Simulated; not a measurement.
Reactions of AlBrClH$_{3}$OSi (`[SiH3][O][Al]([Cl])[Br]`).

Gas-phase electronic energies from the program, PBE0-D4/def2-TZVP geometries. CBS: MP2 limit from def2 TZ/QZ plus the TZ coupled-cluster correction, frozen cores. This one scheme is used for every species. Functionals use def2-TZVPP. For Br, Ga, Ge, Se outer-core shells are correlated without core-valence functions, which leaves a few kJ/mol of doubt a bond. Scalar relativity is left out up to krypton. One conformer a species, not always the lowest.

| reaction | ωB97X-V (eV) |
| --- | --- |
| `[SiH3][O][Al]([Cl])[Br]` + `O[SiH2][SeH]` → `O[SiH2][Se][SiH3]` + `[OH][Al]([Cl])[Br]` | 0.44 |
| `[SiH3][O][Al]([Cl])[Br]` + `C#CC` → `CC#C[SiH3]` + `[OH][Al]([Cl])[Br]` | 0.70 |
| `[SiH3][O][Al]([Cl])[Br]` + H₂O → `[OH][Al]([Cl])[O][SiH3]` + HBr | 0.23 |
| `[SiH3][O][Al]([Cl])[Br]` + `C=NC=O` → `O=C/N=C\[SiH3]` + `[OH][Al]([Cl])[Br]` | 1.22 |
| `[SiH3][O][Al]([Cl])[Br]` + `[GaH3]` → `[SiH3][O][Al]([Cl])[GaH2]` + HBr | 1.28 |
| `[SiH3][O][Al]([Cl])[Br]` + H₂O → `[OH][Al]([Cl])[Br]` + `O[SiH3]` | 0.22 |
| `[SiH3][O][Al]([Cl])[Br]` + H₂O → `[OH][Al]([Br])[O][SiH3]` + HCl | 0.24 |
| `[SiH3][O][Al]([Cl])[Br]` + H₂ → `[SiH3][O][AlH][Br]` + HCl | 1.37 |
| `[SiH3][O][Al]([Cl])[Br]` + `[NH2][GeH2][OH]` → `[OH][GeH2][NH][SiH3]` + `[OH][Al]([Cl])[Br]` | 0.46 |
| `[SiH3][O][Al]([Cl])[Br]` + `C[CH2][Al]([NH2])[NH2]` → `C[CH2][Al]([Cl])[Br]` + `[NH2][Al]([NH2])[O][SiH3]` | -0.16 |

Q: Give the CCSD(T)/CBS values in the same order. (Estimate.)

A: Computed: 0.41, 0.71, 0.28, 1.23, 1.26, 0.27, 0.27, 1.42, 0.46, -0.16 eV.

Largest T1 diagnostic: 0.017, for `O=C/N=C\[SiH3]`.

Wall-clock times of runs on species here (2 to 14 atoms): PBE0-D4/def2-TZVPP single point (23 runs), 0.05 to 8 s each; wB97X-V/def2-TZVPP single point (23 runs), 0.15 to 18 s each; CCSD(T)/def2-TZVPP single point (23 runs), 0.1 s to 7.7 min each; PBE0-D4/def2-TZVP vibrational analysis (21 runs), 0.15 s to 5.9 min each. They ran on 2 to 4 threads of various AMD EPYC, Arm Neoverse and Intel Xeon processors (where recorded). Some hosts were shared with other jobs. The program was a development build.
